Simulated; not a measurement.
Reaction (ligand exchange at a B–C bond): `BCB` + `S[CH2][GeH3]` → `BS[CH2][GeH3]` + `BC`

Isolated molecules relaxed with PBE0-D4/def2-TZVP; ΔE leaves out vibrations. CCSD(T)/CBS adds triple-zeta CCSD(T) − MP2 to the extrapolated MP2 energy (def2 sets, frozen cores). This one scheme is used for every species. Functionals use def2-TZVPP. B3LYP here is the variant with VWN-RPA as its local correlation; programs differ in this. For Ge outer-core shells are correlated without core-valence functions, which leaves a few kJ/mol of doubt a bond. Scalar relativity is left out up to krypton. Each species was taken in one conformer, which may not be the lowest.

`BCB`:

Cartesian coordinates in Å:
```
B -0.366 -0.372 -1.181
C 0.043 -0.550 0.304
B 0.418 0.836 0.890
H -1.305 0.315 -1.461
H 0.248 -0.899 -2.063
H 0.768 -1.340 0.491
H -0.926 -0.757 0.795
H 1.518 1.058 1.308
H -0.398 1.711 0.917
```

`S[CH2][GeH3]`:

```xyz
9

S     0.842    1.118    1.544
C     0.898    0.273   -0.053
Ge   -0.742   -0.736   -0.432
H    -0.324    1.760    1.360
H     1.732   -0.428    0.018
H     1.126    0.974   -0.857
H    -0.679   -1.363   -1.838
H    -1.933    0.237   -0.366
H    -0.919   -1.836    0.623
```

`BS[CH2][GeH3]`:

Z-matrix (Å, degrees):
```
C
S 1 1.810
Ge 1 1.966 2 111.8
H 1 1.091 2 107.1 3 120.2
H 1 1.090 2 109.5 3 -122.7
B 2 1.751 1 105.6 3 82.7
H 3 1.536 1 109.0 2 57.1
H 3 1.535 1 108.6 2 -62.4
H 3 1.540 1 109.7 2 177.3
H 6 1.192 2 115.7 1 -179.5
H 6 1.194 2 121.3 1 1.1
```

`BC`:

Cartesian coordinates in Å:
```
B -0.437 -0.517 -0.561
C 0.383 0.333 0.441
H -0.181 -0.506 -1.732
H -1.388 -1.150 -0.198
H 1.408 0.548 0.137
H -0.141 1.306 0.438
H 0.356 -0.014 1.475
```

```csv
level,ΔE (kJ/mol),difference from CCSD(T)/CBS
PBE0-D4,-93.3,-2.3
ωB97M-V,-89.1,1.9
B2PLYP,-92.5,-1.5
PBE0,-91.6,-0.6
B3LYP,-90.8,0.2
MP2/def2-TZVPP,-94.0,-3.0
CCSD/def2-TZVPP,-88.5,2.5
MP2/def2-QZVPP,-93.1,-2.1
SCS-MP2/def2-QZVPP,-90.0,1.0
HF/CBS(def2),-80.2,10.8
CCSD(T)/CBS,-91.0,0
```

Largest T1 diagnostic among the species: 0.013.

In def2-TZVPP, CCSD(T) changes the Hartree–Fock value by −10.2 kJ/mol (the triples alone add −3.3 kJ/mol) and MP2 changes it by −12.4 kJ/mol. From PBE to PBE0 (25 % exact exchange), in def2-TZVPP and without D4, ΔE moves by +3.3 kJ/mol.

CCSD(T)/CBS has its own doubt, a few kJ/mol and more with outer-core shells, so smaller differences from it don't rank the levels.

Wall times of runs on species here (7 to 11 atoms): PBE0-D4/def2-TZVPP single point (4 runs), 1.3 to 4.4 s each on 2 to 4 threads; B97M-V/def2-TZVPP single point (3 runs), 3.1 to 14 s each on 2 threads; wB97M-V/def2-TZVPP single point (4 runs), 3.8 to 18 s each on 2 to 4 threads; PBE0-D4/def2-TZVP relaxation (4 runs), 12 to 32 s each on 2 to 4 threads; PBE0-D4/def2-TZVP vibrational analysis (3 runs), 38 s to 2.3 min each on 2 threads; CCSD(T)/def2-TZVPP single point (4 runs), 7 s to 2.4 min each on 2 to 4 threads. They ran on Arm Neoverse V1 or Arm Neoverse V2 (where recorded). Some hosts were shared, so the times are rough. The program was a development build.
